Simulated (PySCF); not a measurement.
The scaffold NC-X carries different groups X. Isolated molecules, 0 K electronic values unless said otherwise. One relaxed conformer stands for each flexible species; it need not be the lowest. Strings in code marks are SMILES.

The HOMO–LUMO gap from two functionals at the same geometries (B3LYP-D3(BJ)/def2-TZVP), both in PySCF: PBE-D3(BJ)/def2-TZVP and B3LYP-D3(BJ)/def2-TZVP. B3LYP has the VWN-RPA correlation part, as in Gaussian. 

| species | PBE-D3(BJ)/def2-TZVP (eV) |
|---|---|
| X = methoxy (`COC#N`) | 6.49 |
| X = methylsulfinyl | 4.23 |
| X = cyanomethyl | 7.18 |
| X = AlH2 (`N#[C][AlH2]`) | 4.60 |

Q: What does B3LYP-D3(BJ)/def2-TZVP give for each?

A: 
- X = methoxy (`COC#N`): 8.41
- X = methylsulfinyl: 6.22
- X = cyanomethyl: 9.11
- X = AlH2 (`N#[C][AlH2]`): 6.27
Over these rows, drawn at random from the members with no instability flagged (it was tested for open shells, ions and some series alone), PBE minus B3LYP-D3(BJ): mean -1.88 eV, from -1.99 eV to -1.66 eV.
